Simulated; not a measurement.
Values are calculated unless marked as measured or tabulated.
As XVIII, 16 electrons, occupied as [Ne] 3s2 3p4 (the NIST ground configuration).

Code: a radial shooting solver on a logarithmic mesh with Libxc functionals. Model: scalar-relativistic Kohn-Sham, RPBE, spin-polarised, spherical densities, finite nucleus; open shells are filled with parallel spins first; Fermi nuclear charge, rms radius 4.0968 fm.

Energy parts (hartree):
part                       energy
total                 -2106.94172
kinetic                2151.23832
electron-nucleus      -4679.35744
Hartree                 484.97113
exchange-correlation    -63.79372

Orbitals (lengths in bohr, moments of r in powers of bohr; <r^-3> diverges for s and p1/2; r(max) is where P^2 peaks):
\begin{tabular}{lrrrrr}
orbital & occ. & eigenvalue (hartree) & <r^2> & <r^-3> & r(max) \\ \hline
1s up & 1 & -454.2529 & 0.002787 & - & 0.02973 \\
1s down & 1 & -454.1762 & 0.002786 & - & 0.02973 \\
2s up & 1 & -77.86312 & 0.04757 & - & 0.1695 \\
2s down & 1 & -77.80955 & 0.04750 & - & 0.1696 \\
2p up & 3 & -71.26130 & 0.03762 & 1121 & 0.1359 \\
2p down & 3 & -71.17652 & 0.03759 & 1120 & 0.1360 \\
3s up & 1 & -26.35189 & 0.3061 & - & 0.4822 \\
3s down & 1 & -26.06791 & 0.3079 & - & 0.4827 \\
3p up & 3 & -24.24440 & 0.3008 & 231.2 & 0.4702 \\
3p down & 1 & -23.96105 & 0.3028 & 230.2 & 0.4706 \\
3d up & 0 & -21.14782 & 0.2546 & 32.31 & 0.3927 \\
3d down & 0 & -20.90385 & 0.2551 & 32.56 & 0.3907 \\
4s up & 0 & -12.81741 & 1.174 & - & 1.016 \\
4s down & 0 & -12.72598 & 1.182 & - & 1.018 \\
\end{tabular}

The highest occupied level is 3p down at -652.01 eV. The spin density at the nucleus is -0.946 e/bohr^3 (1s -3.931, 2s 0.500, 3s 2.485). Spin moment in Bohr magnetons: 2. Summed over all electrons, <r^2> = 2.145 bohr^2, which gives a Langevin (diamagnetic) susceptibility term of -1.7 x 10^-6 cm^3/mol. The density falls to 0.001 e/bohr^3 at r = 1.36 bohr.

The calculation behind this needed 0.11 s of wall time on one thread (processor not recorded).
